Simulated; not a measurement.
Reactions of C3H7AlSi, SMILES `CC1=C[SiH]1[AlH2]`.

Computed with an electronic-structure code on PBE0-D4/def2-TZVP structures; ΔE is electronic, products minus reactants. CBS: MP2 limit from def2 TZ/QZ plus the TZ coupled-cluster correction, frozen cores. This one scheme is used for every species, atoms too. Functionals use def2-TZVPP. No spin–orbit coupling; open shells (•) take unrestricted orbitals. Spin–orbit coupling would lower the free atoms: a little for Al, C, Si. Elements past krypton have def2 core potentials. For Sn outer-core shells are correlated without core-valence functions, so the limit isn't a true one: a few kJ/mol of doubt a bond, and 10 to 20 or more in all where bonds break to atoms. Each species was taken in one conformer, which may not be the lowest.

```
                                                                 reaction  CCSD(T)/CBS(def2) (kJ/mol)
`CC1=C[SiH]1[AlH2]` + `[NH2][AlH2]` → `[AlH2][NH][AlH2]` + `CC1=C[SiH2]1`                           ?
                            `CC1=C[SiH]1[AlH2]` → Al• + 3 C• + 7 H• + Si•                        4253
  `CC1=C[SiH]1[AlH2]` + `[SH][SnH3]` → `[AlH2][S][SnH3]` + `CC1=C[SiH2]1`                        -123
                     `CC1=C[SiH]1[AlH2]` + H₂ → `CC1=C[SiH2]1` + `[AlH3]`                           ?
                    `CC1=C[SiH]1[AlH2]` + H–F → `CC1=C[SiH]1F` + `[AlH3]`                        -125
     `CC1=C[SiH]1[AlH2]` + `O[SiH3]` → `[AlH2][O][SiH3]` + `CC1=C[SiH2]1`                        -155
   `CC1=C[SiH]1[AlH2]` + `O[SiH2]S` → `[AlH2][O][SiH2]S` + `CC1=C[SiH2]1`                           ?
              `CC1=C[SiH]1[AlH2]` + `BN` → `B[NH][AlH2]` + `CC1=C[SiH2]1`                         -73
            `CC1=C[SiH]1[AlH2]` + `NCF` → `FC[NH][AlH2]` + `CC1=C[SiH2]1`                         -84
```

**Question.** Fill in the missing values. (Best estimate.)

**Answer.** The calculation gave: `CC1=C[SiH]1[AlH2]` + `[NH2][AlH2]` → `[AlH2][NH][AlH2]` + `CC1=C[SiH2]1`: -89.6 kJ/mol; `CC1=C[SiH]1[AlH2]` + H₂ → `CC1=C[SiH2]1` + `[AlH3]`: -5.4 kJ/mol; `CC1=C[SiH]1[AlH2]` + `O[SiH2]S` → `[AlH2][O][SiH2]S` + `CC1=C[SiH2]1`: -154.4 kJ/mol.

Largest T1 diagnostic: 0.018, for Al•.

Wall-clock times of runs on species here (2 to 12 atoms): PBE0-D4/def2-TZVPP single point (18 runs), 0.05 to 4.7 s each; PBE0-D4/def2-TZVP relaxation (18 runs), 0.15 to 70 s each; CCSD(T)/def2-TZVPP single point (18 runs), 0.1 to 96 s each; PBE0-D4/def2-TZVP vibrational analysis (18 runs), 0.15 s to 2.3 min each. They ran on 2 to 4 threads of various AMD EPYC, Arm Neoverse and Intel Xeon processors (where recorded). Some hosts were shared, and the program was a development build.
